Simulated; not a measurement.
The protactinium ion Pa+, configuration [Rn] 5f2 7s2.

Method: scalar-relativistic Kohn-Sham, PBEsol, spin-polarised, spherical densities, finite nucleus; open shells are filled with parallel spins first (spin-orbit coupling, left out, can overturn this in heavy ions); Fermi nuclear charge, rms radius 5.6995 fm; computed with a radial shooting solver on a logarithmic mesh with Libxc functionals.

Energy parts (eV):
total: -739706.96
kinetic: 864883.75
electron-nucleus: -1867593.95
Hartree: 275402.05
exchange-correlation: -12398.81

Orbitals (lengths in bohr, moments of r in powers of bohr; <r^-3> diverges for s and p1/2; r(max) is where P^2 peaks; r(90%) holds 90 % of the orbital's charge):
orbital,occ.,eigenvalue (eV),r(max),<r>,<r^-3>,r(90%)
1s down,1,-112859.3,0.008293,0.01388,-,0.0257
1s up,1,-112859.3,0.008293,0.01388,-,0.0257
2s up,1,-21022.50,0.04915,0.05829,-,0.0910
2s down,1,-21022.50,0.04915,0.05829,-,0.0910
2p up,3,-17546.18,0.04185,0.05413,45320,0.0885
2p down,3,-17546.18,0.04185,0.05413,45320,0.0885
3s up,1,-5292.823,0.1390,0.1503,-,0.221
3s down,1,-5292.672,0.1390,0.1503,-,0.221
3p up,3,-4324.471,0.1414,0.1543,10940,0.231
3p down,3,-4324.314,0.1414,0.1543,10940,0.231
3d up,5,-3466.589,0.1155,0.1403,1229,0.217
3d down,5,-3466.467,0.1155,0.1403,1229,0.217
4s up,1,-1343.392,0.3097,0.3261,-,0.466
4s down,1,-1343.286,0.3097,0.3261,-,0.466
4p up,3,-1026.702,0.3305,0.3507,2860,0.506
4p down,3,-1026.610,0.3305,0.3507,2859,0.506
4d up,5,-702.1172,0.3337,0.3643,291.9,0.539
4d down,5,-702.0181,0.3337,0.3643,291.8,0.539
4f up,7,-356.2204,0.2906,0.3623,64.74,0.562
4f down,7,-356.0684,0.2907,0.3622,64.74,0.562
5s up,1,-301.6320,0.6464,0.6825,-,0.963
5s down,1,-301.1041,0.6461,0.6819,-,0.962
5p up,3,-204.4109,0.7181,0.7685,664.7,1.09
5p down,3,-203.6939,0.7176,0.7676,667.1,1.09
5d up,5,-100.7658,0.8159,0.9077,54.56,1.32
5d down,5,-99.8214,0.8147,0.9062,54.86,1.32
6s up,1,-53.4565,1.382,1.505,-,2.14
6s down,1,-52.3403,1.384,1.509,-,2.14
6p up,3,-30.0108,1.647,1.844,108.9,2.65
6p down,3,-29.1071,1.652,1.856,106.7,2.68
5f up,2,-10.0120,1.112,1.539,4.812,2.51
7s up,1,-9.8782,3.347,3.724,-,5.32
7s down,1,-9.6607,3.388,3.771,-,5.38
5f down,0,-8.9893,1.111,1.569,4.732,2.59

The highest occupied level is 7s down at -9.661 eV. Spin moment in Bohr magnetons: 2.

Cost: the calculation behind this took 0.34 s of wall time on one thread (processor not recorded).
